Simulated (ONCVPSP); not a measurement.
## B: ONCV pseudisation with PBE, scalar-relativistic reference atom.

B (Z = 5), optimised norm-conserving Vanderbilt (ONCV), made with ONCVPSP 4.0.1 (PBE, scalar-relativistic). Core [He], reference 2s1 2p2. Waves: 2s: rc 1.00 bohr, ncon 5, nbas 9, qcut 5.6 1/bohr, 2 projectors, debl 1.9 Ha; 2p: rc 1.95 bohr, ncon 4, nbas 7, qcut 4.7 1/bohr, 1 projector; d scattering state at 0.31 Ha: rc 1.75 bohr, ncon 5, nbas 8, qcut 6 1/bohr, 2 projectors, debl 1.7 Ha. Local part: polynomial inside 0.85 bohr (lpopt 2, dvloc0 0 Ha). Core correction: Teter function, fcfact 4.75, rcfact 1.35.

All-electron outer shells of the reference configuration (PBE, scalar-relativistic, ld1.x):

```json
{"shell": "1s", "level (eV)": "-181.74", "outermost node (bohr)": "–", "outermost maximum (bohr)": "0.21"}
{"shell": "2s", "level (eV)": "-9.92", "outermost node (bohr)": "0.46", "outermost maximum (bohr)": "1.52"}
{"shell": "2p", "level (eV)": "-4.06", "outermost node (bohr)": "–", "outermost maximum (bohr)": "1.55"}
```

(1) Is a potential produced?

Results:

(1) No. ONCVPSP 4.0.1 stopped with "optimize: ERROR ps0norm > uunorm, code will stop": the continuity conditions at rc already need more norm inside rc than the all-electron wave has, so norm conservation cannot be met. It happened in the s channel.

The ONCVPSP run behind this lasted 0.34 s of wall time on one thread (processor not recorded).
